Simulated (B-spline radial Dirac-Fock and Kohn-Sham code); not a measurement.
**Elastic scattering of 300 eV electrons by neutral uranium**

Method: relativistic (Dirac) partial waves in the static field of the Dirac-Fock atom with Furness-McCarthy exchange, without polarisation or absorption potentials. Computed with a radial atomic solver.

```tsv
θ (°)	dσ/dΩ (a₀²/sr)	Sherman function
0	234	0.000
1	229	0.000
2	212	-0.001
3	189	-0.001
5	131	-0.002
7	80.2	-0.004
10	34.5	-0.006
15	12.4	0.005
20	9.06	0.030
25	7.13	0.049
30	4.58	0.067
40	0.586	0.053
50	0.766	-0.187
60	1.82	-0.050
70	1.16	0.019
80	0.147	0.284
90	0.118	-0.204
100	0.406	-0.200
110	0.279	-0.269
120	0.119	-0.219
130	0.226	0.072
140	0.202	0.118
150	0.00531	0.687
160	0.296	-0.060
170	1.19	-0.016
180	1.71	0.000
```

Question: What integrated cross sections go with this distribution?

Answer: The total elastic cross section is 23.2 a₀², the first transport cross section 5.24 a₀² and the second, weighted with (3/2) sin²θ, 8.04 a₀². The mean deflection is ⟨1 − cos θ⟩ = 0.225, and 7.0 % of the collisions scatter beyond 90°.

On this grid of angles the cross section has minima near 40°, 90°, 120°, 150°, from interference among the few low partial waves with large phase shifts.

Phase shifts modulo π (rad) for κ = −1 to −5: 1.266, -1.158, -0.522, -0.237, -0.166.
